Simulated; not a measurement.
Values are calculated unless marked as measured or tabulated.
Neutral tennessine, 117 electrons, occupied as [Rn] 5f14 6d8 7s2 7p5 7d2 (a chosen configuration; the ground configuration is not known). Code: a radial shooting solver on a logarithmic mesh with Libxc functionals. Model: scalar-relativistic Kohn-Sham, TASK exchange with Perdew-Wang LDA correlation, spin-polarised, spherical densities, finite nucleus; open shells are filled with parallel spins first (spin-orbit coupling, left out, can overturn this in heavy ions); meta-GGA in the generalised Kohn-Sham scheme; Fermi nuclear charge, rms radius 6.13 fm (estimated from 0.836 A^(1/3) + 0.57 fm).

Radial electron density D(r) = 4 pi r^2 rho(r):

```
   r/bohr * D(r) (the largest magnitude, 249, reaches the edge; | marks zero)
 0.001187 |                      *
 0.001404 |                         *
 0.001661 |                            *
 0.001965 |                                *
 0.002325 |                                   *
  0.00275 |                                     *
 0.003253 |                                        *
 0.003848 |                                         *
 0.004588 |                                         *
 0.005428 |                                         *
 0.006421 |                                       *
 0.007595 |                                     *
 0.008985 |                                   *
  0.01063 |                                 *
  0.01257 |                                  *
  0.01487 |                                     *
  0.01759 |                                          *
  0.02098 |                                                *
  0.02482 |                                                     *
  0.02936 |                                                      *
  0.03473 |                                                   *
  0.04108 |                                              *
   0.0486 |                                           *
  0.05749 |                                            *
    0.068 |                                                 *
  0.08044 |                                                      *
  0.09592 |                                                    *
   0.1135 |                                            *
   0.1342 |                                      *
   0.1588 |                                      *
   0.1878 |                                          *
   0.2222 |                                        *
   0.2628 |                               *
   0.3109 |                     *
   0.3678 |                 *
   0.4386 |                  *
   0.5188 |                 *
   0.6137 |             *
    0.726 |         *
   0.8588 |      *
    1.016 |     *
    1.202 |   *
    1.422 |  *
    1.682 | *
    2.005 |*
    2.372 |*
    2.806 |*
    3.319 *
    3.927 *
    4.645 *
    5.495 *
      6.5 *
    7.689 *
    9.169 *
    10.85 *
    12.83 *
    15.18 *
    17.95 *
```

D(r) has 5 maxima, at r = 0.00448, 0.0287, 0.0851, 0.199, 0.453 bohr, and minima at 0.0112, 0.0514, 0.144, 0.374 bohr, inside which lie 1.76, 10.41, 30.25, 62.93 electrons.

Run time: the calculation behind this took 0.41 s of wall time on one thread (processor not recorded).
